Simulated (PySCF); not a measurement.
Zero-point energy (kcal/mol) of eight silicon and germanium compounds: PBE-D3(BJ) beside B3LYP-D3(BJ), computed with PySCF for isolated molecules in the bases named; differences from unrounded values. The eight are the first of their class met in an unordered collection, after screening for sound electronic states; none was chosen by its value. Each level has its own optimised geometry.

```
molecule                                                  basis  B3LYP-D3(BJ)  PBE-D3(BJ)  difference
-----------------------------------------------------  --------  ------------  ----------  ----------
C2H8ClNSi, SMILES C[C@H](N)[SiH2]Cl                    def2-SVP         63.61       61.81       -1.80
CH7ClGeSi, SMILES [SiH2]([CH2][GeH3])Cl                def2-SVP         43.36       42.15       -1.21
BF2H3O2Si, SMILES F[SiH](B(O)O)F                       def2-SVP         31.12       30.21       -0.91
Si(Cl)2(Br)(NH2) (BrCl2H2NSi), SMILES Br[Si](Cl)(Cl)N  def2-SVP         19.32       18.93       -0.39
C2H6OSi2, SMILES C1[SiH2][Si@@H](C=1)O                 def2-SVP         45.28       43.91       -1.36
C2H3Cl2FSi, SMILES F/C(=C/Cl)[SiH2]Cl                  def2-SVP         27.97       27.08       -0.89
C2H4F2Si, SMILES F/C=C(/F)[SiH3]                       def2-SVP         32.53       31.47       -1.05
C3H6OSi, SMILES [SiH3][C@@H]1C=CO1                     def2-SVP         48.64       47.20       -1.45
```

PBE-D3(BJ) lies below B3LYP-D3(BJ) in 8 and above it in 0 of the eight; the mean signed difference is -1.13 and the largest -1.80 kcal/mol.
